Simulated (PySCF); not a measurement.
**One molecule, a ladder of functionals, a line**

Molecule: SMILES BrC[SiH2]C, C$_{2}$H$_{7}$BrSi.

Atom-mapped SMILES (the numbers label the heavy atoms): `[CH3:1][SiH2:2][CH2:3][Br:4]`. Hydrogens are named by the atom that carries them.

GIAO shieldings (ppm, equivalent atoms averaged) in PySCF 2.14.0 with density-fitted response routines on the PBE0-D3(BJ)/def2-SVP geometry, basis pcSseg-2, gas phase, non-relativistic:

```csv
functional,exact exchange (%),σ(Si2),σ(Br4)
BLYP,0,342.9,2320.3
BP86,0,354.8,2355.1
PBE,0,356.0,2357.0
PBE0,25,372.0,2443.6
mPW1PW91,25,370.6,2438.9
BHandHLYP,50,375.3,2489.4
HF,100,409.5,2627.4
```

Problem. Fit each shielding as a line in the percentage of exact exchange.

Solution. σ(Si2) = 352.6 + 0.56 x (rms 5.1 ppm); σ(Br4) = 2352.6 + 2.82 x (rms 16.1 ppm). The functionals also differ in their semilocal parts, which the line can't hold; Hartree–Fock has no correlation at all.

Problem. What does the line predict for B3LYP (20 %), and what does the run give?

Solution. σ(Si2): 363.8 predicted, 356.2 computed; σ(Br4): 2409.0 predicted, 2393.8 computed ppm.

Cost: 8 timed runs behind this (inputs of 11 atoms) took 22 to 40 s of wall time each (median 35 s), on one thread of Arm Neoverse V2. Of these: HF/pcSseg-2 NMR shielding, 22 s; BLYP/pcSseg-2 NMR shielding, 40 s. Each time covers all that its run computed. The hosts were shared with other jobs, which can slow a run.
